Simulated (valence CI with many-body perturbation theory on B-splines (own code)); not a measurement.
**Bk65+ in brief**

Calculated by configuration interaction combined with many-body perturbation theory (CI+MBPT): four valence electrons over a frozen Dirac-Fock core [Ar] 3d10, radial functions for each j: 11 s, 11 p, 10 d, 8 f, 5 g, 2 h, with the one-electron correlation potential Σ1 (screened to all orders), the two-electron term Σ2, the three-electron term Σ3, Breit, model QED; selected single and double excitations, second order for the rest, scaled by the run's own slope (own B-spline code, finite nucleus).

The last digits are not significant, and no measured levels were compared; by estimate large intervals hold to a few tenths of a per cent, small ones and those within an open d or f shell to about a per cent. Among the levels kept, up to 570 cm⁻¹ of a level comes from second order outside the variational space, and about a tenth of that is noise between levels of different J, which matters for small intervals.

Levels are named by their leading jj configuration (3d3/2^4 stands for four electrons in 3d with j = 3/2), which in mixed levels can hold well under half, so a name can repeat and another be missing.

Rates and lifetimes use the calculated energies. Strong lines usually hold to 10 to 20 %, long lifetimes can be off by a factor of two.

Q: What is the ground level?

A: (4s^2 4p1/2^2) J=0, composition 68 % 4s2 4p2 3P + 32 % 4s2 4p2 1S.

Q: What is the ionisation energy?

A: 4945.3 eV; NIST lists 4940 ± 30 eV (theoretical).

Q: Where does the other parity begin?

A: At (4s 4p1/2^2 4p3/2) J=2, 42.14 Ry.

Q: How well does LS coupling describe the low levels?

A: Among the lowest 20 levels the leading LS term, summed over configurations, holds 59 % on average. For single configurations the figures are 58 % in LS and 98 % in jj coupling. Terms mix most in the J = 2 level at 67.45 Ry, where the leading one holds 26 %.

Q: Name the longest-lived excited levels whose lifetime is computed, and their main decay.

A: (4s^2 4p1/2 4p3/2) J=2 at 30.64 Ry lives 20.3 ns, mostly by E2 to (4s^2 4p1/2^2) J=0; (4s^2 4p1/2 4p3/2) J=1 at 30.19 Ry lives 2.44 ns, mostly by M1 to (4s^2 4p1/2^2) J=0; (4s^2 4p3/2 4d5/2) J=4 at 84.53 Ry lives 1.27 ns, mostly by M1 to (4s^2 4p1/2 4d5/2) J=3.

Run time: the run behind this needed 2.8 min of wall time on one thread of Arm Neoverse V1. The host was shared with other jobs, which can slow a run.
